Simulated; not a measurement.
Born–Oppenheimer molecular dynamics of CH₄BFSi (8 atoms, charge 0, multiplicity 1). It starts from a relaxed structure.

All numbers below come from RKS revPBE-D4/cc-pVDZ.

* ensemble: NVE (velocity Verlet)
* time step: 1 fs
* steps asked: 150
* starting velocities drawn for: 700 K
* seed: 169863

Frames 10 fs apart, positions in Å.

Velocities at 10 fs (Å/ps):

```
C -7.26 -0.48 -2.49
Si 3.67 -1.04 0.44
B -2.96 0.05 -3.30
F -0.67 -0.08 1.76
H 3.75 6.81 24.70
H 16.33 3.84 18.89
H 33.69 19.60 3.81
H -24.94 5.35 -27.87
```

```xyz
8
Properties=species:S:1:pos:R:3 time_fs=10 energy_less_start_eV=0.249 T=381
C 0.144 1.141 -0.492
Si -0.834 -0.243 0.466
B 0.008 -1.889 0.174
F 0.214 -3.159 0.009
H -0.543 1.995 -0.413
H 0.159 0.906 -1.581
H 1.107 1.346 -0.073
H -0.777 0.267 1.882
8
Properties=species:S:1:pos:R:3 time_fs=20 energy_less_start_eV=0.370 T=236
C 0.096 1.151 -0.491
Si -0.804 -0.238 0.453
B -0.001 -1.899 0.183
F 0.206 -3.171 0.015
H -0.448 2.086 -0.303
H 0.288 0.962 -1.586
H 1.047 1.381 -0.134
H -0.962 0.177 1.966
8
Properties=species:S:1:pos:R:3 time_fs=30 energy_less_start_eV=0.343 T=276
C 0.091 1.199 -0.483
Si -0.797 -0.215 0.435
B 0.024 -1.922 0.253
F 0.196 -3.201 0.005
H -0.504 2.128 -0.451
H 0.095 0.988 -1.612
H 1.022 1.275 -0.052
H -0.905 -0.202 1.900
8
Properties=species:S:1:pos:R:3 time_fs=40 energy_less_start_eV=0.302 T=322
C 0.094 1.255 -0.474
Si -0.817 -0.211 0.408
B 0.064 -1.949 0.317
F 0.183 -3.224 -0.003
H -0.511 2.179 -0.324
H 0.133 0.829 -1.554
H 1.093 1.462 -0.196
H -0.664 -0.327 1.980
8
Properties=species:S:1:pos:R:3 time_fs=50 energy_less_start_eV=0.284 T=341
C 0.125 1.268 -0.451
Si -0.843 -0.227 0.401
B 0.109 -1.967 0.321
F 0.167 -3.231 0.004
H -0.584 2.154 -0.391
H 0.074 1.098 -1.617
H 1.134 1.607 -0.217
H -0.392 -0.119 1.888
8
Properties=species:S:1:pos:R:3 time_fs=60 energy_less_start_eV=0.226 T=416
C 0.117 1.270 -0.482
Si -0.847 -0.238 0.407
B 0.141 -1.946 0.269
F 0.153 -3.237 0.025
H -0.602 2.106 -0.163
H 0.210 1.238 -1.638
H 1.092 1.480 0.030
H -0.369 0.097 1.794
8
Properties=species:S:1:pos:R:3 time_fs=70 energy_less_start_eV=0.280 T=347
C 0.069 1.246 -0.477
Si -0.828 -0.239 0.404
B 0.151 -1.923 0.197
F 0.146 -3.229 0.052
H -0.481 2.177 -0.141
H 0.349 1.282 -1.582
H 1.055 1.239 0.113
H -0.491 0.158 1.912
8
Properties=species:S:1:pos:R:3 time_fs=80 energy_less_start_eV=0.192 T=458
C 0.060 1.220 -0.425
Si -0.812 -0.237 0.397
B 0.141 -1.903 0.140
F 0.143 -3.209 0.076
H -0.402 2.225 -0.312
H 0.144 1.097 -1.534
H 1.133 1.262 0.021
H -0.644 -0.068 1.858
8
Properties=species:S:1:pos:R:3 time_fs=90 energy_less_start_eV=0.312 T=307
C 0.104 1.223 -0.412
Si -0.816 -0.243 0.387
B 0.117 -1.883 0.119
F 0.146 -3.190 0.091
H -0.517 2.110 -0.245
H -0.010 0.846 -1.404
H 1.212 1.473 -0.179
H -0.659 -0.380 1.951
8
Properties=species:S:1:pos:R:3 time_fs=100 energy_less_start_eV=0.369 T=240
C 0.131 1.224 -0.421
Si -0.830 -0.248 0.393
B 0.084 -1.889 0.127
F 0.158 -3.177 0.095
H -0.549 2.058 -0.318
H 0.054 1.064 -1.452
H 1.233 1.519 -0.240
H -0.510 -0.634 1.881
8
Properties=species:S:1:pos:R:3 time_fs=110 energy_less_start_eV=0.255 T=387
C 0.124 1.240 -0.461
Si -0.847 -0.247 0.398
B 0.045 -1.893 0.138
F 0.180 -3.193 0.095
H -0.357 2.166 -0.204
H 0.204 1.135 -1.494
H 1.151 1.400 0.044
H -0.200 -0.569 1.778
8
Properties=species:S:1:pos:R:3 time_fs=120 energy_less_start_eV=0.344 T=265
C 0.132 1.261 -0.448
Si -0.872 -0.229 0.399
B 0.015 -1.925 0.120
F 0.207 -3.214 0.098
H -0.386 2.182 -0.229
H 0.332 1.147 -1.484
H 1.107 1.076 0.097
H 0.151 -0.303 1.663
```

Of the whole run (150 fs, mean temperature of the second half 345 K): The conserved energy stayed within 1.9 meV per atom of its start (net change 0.89 meV per atom), so the integration is sound. Over the second half the temperature averaged 0.49 of the 700 K drawn at the start: a run that starts near a minimum puts about half its kinetic energy into the potential. A run of 0.15 ps of so small a system gives no equilibrium averages.

Time of the run: 5.1 min on 1 thread of Arm Neoverse V1, with other jobs on the host, peak memory 0.11 GiB.
